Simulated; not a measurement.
Input and output for C3H3ClZn, SMILES `CC#[C][Zn][Cl]`.

```yaml
crystal:
  periodic: [false, false, false]
  atoms:
    - {symbol: C, position_ang: [0.281970, -1.362919, 1.071621]}
    - {symbol: C, position_ang: [0.049424, -0.239350, 0.188216]}
    - {symbol: C, position_ang: [-0.144763, 0.700990, -0.551028]}
    - {symbol: Zn, position_ang: [-0.442052, 2.136443, -1.680057]}
    - {symbol: Cl, position_ang: [-0.778003, 3.758698, -2.955644]}
    - {symbol: H, position_ang: [-0.226827, -1.217575, 2.027749]}
    - {symbol: H, position_ang: [-0.089034, -2.290138, 0.627908]}
    - {symbol: H, position_ang: [1.349284, -1.486148, 1.271225]}
basis:
  gaussian: {orbitals: STO-3G}
magnetization: {spin_polarized: true, initial_magnetization: 0}
hamiltonian: {xc: {name: r2SCAN50}, dispersion: d4, pseudopotentials: {relativity: scalar}}
output: {forces: true}
```

```sh
$ dft run in.yaml --threads 4 --pin off --events-out ev --progress --plain --max-ram 10444MiB
```

It prints (some lines left out):

```
Functional definition: r2SCAN50
505 factors; integrals over basis functions are off by at most 1.0e-3 eV
mean field evaluation 1: about -62863.5997 eV, gradient 1.7e2 eV
mean field evaluation 2: about -63267.5142 eV, gradient 1.0e2 eV
mean field evaluation 4: about -63265.6773 eV, gradient 1.2e2 eV
mean field evaluation 8: about -63326.6698 eV, gradient 1.4e2 eV
mean field evaluation 16: about -63743.5821 eV, gradient 7.3e-2 eV
mean field evaluation 32: about -63744.1265 eV, gradient 4.3e-1 eV
mean field evaluation 64: about -63745.7536 eV, gradient 1.6e-9 eV
mean field -63745.75363474 eV, -2342.6132376529 hartree, gradient 1.6e-9 eV, S^2 1.368756; 10 other end points of the search recorded, 0 dependent functions left out
reference -63745.75363865 eV, -2342.6132377968 hartree; 34, 34 occupied and 11, 11 virtual orbitals, 505 factors
Total energy: -63745.80414637 eV, -2342.6150939213 hartree
Relativity: scalar
Atom 0 at     0.281970    -1.362919     1.071621 Å, force     0.198374    -0.787337     0.481102 eV/Å
Atom 1 at     0.049424    -0.239350     0.188216 Å, force    -0.365383     1.668453    -1.229692 eV/Å
Atom 2 at    -0.144763     0.700990    -0.551028 Å, force    -0.576789     2.775514    -2.183585 eV/Å
Atom 3 at    -0.442052     2.136443    -1.680057 Å, force     0.590153    -2.846983     2.238754 eV/Å
Atom 4 at    -0.778003     3.758698    -2.955644 Å, force     0.164509    -0.794272     0.624693 eV/Å
Atom 5 at    -0.226827    -1.217575     2.027749 Å, force     0.019642     0.012343    -0.047222 eV/Å
Atom 6 at    -0.089034    -2.290138     0.627908 Å, force     0.011382    -0.006448     0.072889 eV/Å
Atom 7 at     1.349284    -1.486148     1.271225 Å, force    -0.041887    -0.021271     0.043060 eV/Å
Dipole moment:     0.094553    -0.463117     0.369438 e Å
```

Hardware: 4 threads of an Arm Neoverse V2 on a shared host. Wall time 2.4 min, peak host memory 0.29 GiB.
